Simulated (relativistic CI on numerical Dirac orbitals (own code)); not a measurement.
Calculated levels, Er2+

Computed by Dirac-Coulomb-Breit CI, separate exchange-only KLI orbitals for each configuration, a model potential for QED, valence Slater integrals scaled by 0.75 (own radial code, finite nucleus).

Configuration list (outside the closed core [Xe]): 4f¹².

The lowest level is 4f¹² ³H6, with 99 % of that term; Hund's rules for 4f¹² give ³H with J = 6, in agreement.

| No. | Configuration | Term | J | E (eV) | % | Next component (%) | Lifetime (s) |
| --- | --- | --- | --- | --- | --- | --- | --- |
| 1 | 4f¹² | ³H | 6 | 0.0000 | 99 | 1 ¹I |  |
| 2 | 4f¹² | ³F | 4 | 0.5630 | 56 | 35 ¹G | 5.62e+04 |
| 3 | 4f¹² | ³H | 5 | 0.8511 | 100 |  | 1.17e-01 |
| 4 | 4f¹² | ³H | 4 | 1.2943 | 54 | 34 ³F | 2.97e-01 |
| 5 | 4f¹² | ³F | 3 | 1.5315 | 100 |  | 1.44e-01 |
| 6 | 4f¹² | ³F | 2 | 1.6002 | 78 | 21 ¹D | 1.92e+02 |
| 7 | 4f¹² | ¹G | 4 | 2.1247 | 52 | 37 ³H | 5.91e-02 |
| 8 | 4f¹² | ¹D | 2 | 3.0000 | 47 | 34 ³P | 5.58e-02 |
| 9 | 4f¹² | ¹I | 6 | 3.5621 | 99 | 1 ³H | 1.16e-01 |
| 10 | 4f¹² | ³P | 0 | 3.8725 | 93 | 7 ¹S | 8.03e+00 |
| 11 | 4f¹² | ³P | 1 | 3.9909 | 100 |  | 1.50e-01 |
| 12 | 4f¹² | ³P | 2 | 4.1126 | 64 | 33 ¹D | 5.44e-02 |
| 13 | 4f¹² | ¹S | 0 | 7.8929 | 93 | 7 ³P | 8.56e-03 |

Energies count from the lowest computed level; lifetimes are radiative, by E1, M1, E2, M2 decay to levels of this space only.

The mean weight of the leading LS term, summed over parents, in these 13 levels is 80 %, and that of the leading jj configuration (from the same eigenvectors) 80 %.

One configuration and one scale for all Slater integrals: terms of lower spin can come out thousands of cm⁻¹ low, and their order can be wrong. 4 of the 31 excited levels that our extract of the measured tables holds in this range could be paired (the sources list more); they are missed by 270 cm⁻¹ on average and 541 at most, and levels without a partner can miss by more. Some levels of the ground configuration have no partner and can miss by 10 % or more.

LS names give the leading component of a level, which can be under half, so a name can repeat, a term be missing and a line seem to break the LS rules.

The calculation behind this took 0.2 s of wall time on one thread (processor not recorded).
